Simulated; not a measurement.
Reactions of CH4BrFSi, SMILES `C[SiH](F)Br`.

Gas-phase electronic energies from the program, PBE0-D4/def2-TZVP geometries. CCSD(T)/CBS adds triple-zeta CCSD(T) − MP2 to the extrapolated MP2 energy (def2 sets, frozen cores). This one scheme is used for every species. Functionals use def2-TZVPP. B3LYP here is the variant with VWN-RPA as its local correlation; programs differ in this. Elements past krypton have def2 core potentials. For Br, I, In, Se outer-core shells are correlated without core-valence functions, which leaves a few kJ/mol of doubt a bond. Scalar relativity is left out up to krypton. One conformer a species, not always the lowest.

| reaction | ωB97X-V (kJ/mol) | B3LYP-D4 (kJ/mol) |
| --- | --- | --- |
| `C[SiH](F)Br` + H–F → `C[SiH](F)F` + HBr | -56 | -57 |
| `C[SiH](F)Br` + `[CH3][In]([Cl])[I]` → `C[SiH](Cl)Br` + `[CH3][In]([F])[I]` | 94 | 96 |
| `C[SiH](F)Br` + `[ZnH][Br]` → `C[SiH](F)[ZnH]` + Br₂ | 353 | 336 |
| `C[SiH](F)Br` + `BB[O][AlH2]` → `BBO[SiH](C)F` + `[AlH2][Br]` | -34 | -30 |
| `C[SiH](F)Br` + H₂O → `C[SiH](O)F` + HBr | -11 | -12 |
| `C[SiH](F)Br` + `NC(O)=[Se]` → `C[SiH](N)Br` + `OC(F)=[Se]` | 153 | 153 |
| `C[SiH](F)Br` + `OI` → `C[SiH](O)Br` + `FI` | 45 | 46 |
| `C[SiH](F)Br` → `CF` + `[SiH]Br` | 442 | 420 |
| `C[SiH](F)Br` + `CCC(CC)C(C)C` → `CC[SiH](F)Br` + `CCC(C)C(C)C` | 7 | 4 |
| `C[SiH](F)Br` + `N[SiH3]` → `C[SiH](F)N[SiH3]` + HBr | 23 | 20 |

Task: Give the CCSD(T)/CBS values in the same order. (An estimate is asked.)

Result: Computed: -50, 97, 362, -35, -6, 154, 51, 440, 8, 23 kJ/mol.

Largest T1 diagnostic: 0.016, for `OC(F)=[Se]`.

Wall times of runs on species here (2 to 26 atoms): PBE0-D4/def2-TZVPP single point (28 runs), 0.15 to 12 s each on 2 to 6 threads, plus one NVIDIA H100 GPU for 2 of the runs; PBE0-D4/def2-TZVP vibrational analysis (22 runs), 0.8 s to 3.7 min each on 2 to 4 threads. They ran on various AMD EPYC, Arm Neoverse and Intel Xeon processors (where recorded). Some hosts and some GPUs were shared, and the program was a development build.
